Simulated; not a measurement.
Coulomb parameter of the 5f shell of the mendelevium ion Md2+ in the model configuration [Rn] 5f12 7p1, as a second difference U = [E(n + 1) + E(n - 1) - 2 E(n)] / (1)^2 with all orbitals relaxed. "Bare": the charge of the atom changes with n. "Screened": the 7p shell takes up the change at fixed total charge, which measures U(5f,5f) + U(7p,7p) - 2 U(5f,7p). All-electron calculation, Dirac Kohn-Sham, LDA (Slater exchange, Perdew-Wang correlation), spin-unpolarised, spherical densities, point nucleus; open shells are shared between the two j in proportion to 2j + 1. Program: a radial shooting solver on a logarithmic mesh with Libxc functionals.

case         configuration  E - E(n) (eV)
start        [Rn] 5f12 7p1          0.000
bare +1      [Rn] 5f13 7p1        -21.018
bare -1      [Rn] 5f11 7p1         36.100
screened +1      [Rn] 5f13        -12.598
screened -1  [Rn] 5f11 7p2         18.710

U(bare) = 15.082 eV, U(screened by 7p) = 6.112 eV.

Time and hardware: 5 timed runs behind this needed 0.17 to 0.19 s of wall time each (median 0.18 s), on one thread (processor not recorded).
